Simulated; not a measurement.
`FB([SiH3])C[SiH3]` + `C[SeH]` → `C[Se][SiH3]` + `FBC[SiH3]`  (cleavage of the Si–B bond)

Computed with an electronic-structure code on PBE0-D4/def2-TZVP structures; ΔE is electronic, products minus reactants. CCSD(T)/CBS is the MP2 limit (def2-TZVPP, def2-QZVPP) plus CCSD(T) − MP2 in def2-TZVPP, frozen cores. Functionals use def2-TZVPP. B3LYP here is the variant with VWN-RPA as its local correlation; programs differ in this. For Se outer-core shells are correlated without core-valence functions, which leaves a few kJ/mol of doubt a bond. Scalar relativity is left out up to krypton. One conformer a species, not always the lowest.

| level | ΔE (eV) |
| --- | --- |
| B3LYP-D4 | -0.83 |
| r2SCANh | -0.86 |

(1) What does CCSD(T)/CBS give? (An estimate is asked.)

Largest T1 diagnostic among the species: 0.013.

Answers

(1) Computed: -0.89 eV. The listed levels differ from it by 0.06, 0.03 eV.

From PBE to PBE0 (25 % exact exchange), in def2-TZVPP and without D4, ΔE moves by −0.05 eV. Leaving LDA and LC-ωPBE aside and taking each functional with its dispersion term where it has one, the values, not all of them listed here, spread over 0.13 eV, from PBE-QIDH to PBE-D4. LDA lies +0.05 eV from PBE without D4.

CCSD(T)/CBS has its own doubt, a few kJ/mol and more with outer-core shells, so smaller differences from it don't rank the levels.

Wall-clock times of runs on species here (6 to 13 atoms): PBE-D4/def2-TZVPP single point (4 runs), 1.6 to 5.5 s each; PBE0-D4/def2-TZVP vibrational analysis (4 runs), 43 s to 4 min each. They ran on 2 to 4 threads of Arm Neoverse V1 (where recorded). Some hosts were shared, so the times are rough. The program was a development build.
